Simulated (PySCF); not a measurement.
Species: CH9GeOPSi.
Cartesian coordinates in Å at the PBE0-D3(BJ)/def2-SVP level; atoms count from 1:
```xyz
14
CH9GeOPSi angstrom
C     -2.0361   -0.5027   -0.2958
Si    -1.0637   -0.2002    1.2749
O      0.0655    1.0034    1.0694
Ge     1.4296    1.2650   -0.0430
P      2.9355   -0.4997   -0.0258
H     -2.5417    0.4173   -0.6281
H     -2.8044   -1.2753   -0.1323
H     -1.3831   -0.8470   -1.1137
H     -1.9755    0.2365    2.3728
H     -0.3886   -1.4729    1.6914
H      2.1142    2.5493    0.4483
H      0.8739    1.4355   -1.4724
H      1.9188   -1.4739   -0.2741
H      2.8569   -0.6522    1.3925
```

Computed with PySCF at wB97X-D/def2-SVPD, non-relativistic, on one gas-phase PBE0-D3(BJ)/def2-SVP geometry that isn't relaxed in the solvent. The solvent is an IEF-PCM continuum (Bondi radii, 1.10 Å for H, scaled by 1.2). Specific hydrogen bonds and non-electrostatic terms are outside this model. Spin–orbit coupling is left out although an atom past zinc is present.

Gas phase at wB97X-D/def2-SVPD: HOMO -9.38 eV, LUMO 1.40 eV, dipole 1.00 D.

What does the continuum do to the energy, the frontier levels and the dipole at wB97X-D/def2-SVPD in chloroform and tetrahydrofuran?

```tsv
solvent	ε	E(solvent) − E(gas) (kcal/mol)	polarisation term (kcal/mol)	distortion of the solute (kcal/mol)	HOMO (eV)	LUMO (eV)	dipole (D)
chloroform	4.711	-1.86	-2.07	0.21	-9.29	1.54	1.28
tetrahydrofuran	7.426	-2.17	-2.46	0.29	-9.29	1.55	1.34
```

Polarisation term: ½ Σ q·V over the induced surface charges. Distortion: the rise of the solute's own energy as its density leaves the gas-phase optimum. From chloroform to tetrahydrofuran the lowering changes by a factor 1.17, Onsager's factor (ε − 1)/(2ε + 1) by 1.14 and ε itself by 1.6.

Give the dipole vector in the frame of the coordinates (D, pointing from negative to positive charge), gas and tetrahydrofuran.

Gas (-0.28, -0.32, -0.90), solvent (-0.41, -0.49, -1.18). Its length changes by +34 % and its direction by 3°.

How does the static polarisability (wB97X-D/def2-SVPD, frozen core, with the continuum's full static response) change?

| medium | isotropic (au) | principal values (au) | ⟨r²⟩ of the electrons (bohr²) |
| --- | --- | --- | --- |
| gas | 99.5 | 89.8, 96.7, 112.0 | 1327.3 |
| chloroform | 125.7 | 115.6, 121.8, 139.8 | 1327.6 |
| tetrahydrofuran | 130.7 | 120.9, 126.2, 144.9 | 1327.7 |

The isotropic value in tetrahydrofuran is 1.31 times the gas-phase one; no cavity-field correction is applied. ⟨r²⟩ is taken about the centre of nuclear charge.

Note: wB97X-D ran without an empirical dispersion term, which enters the total energy and its gradient alone.

Time and hardware: 3 timed runs behind this (TDDFT wB97X-D/def2-SVPD; inputs of 14 atoms) needed 88 s to 1.7 min of wall time each, on one thread (processor not recorded).
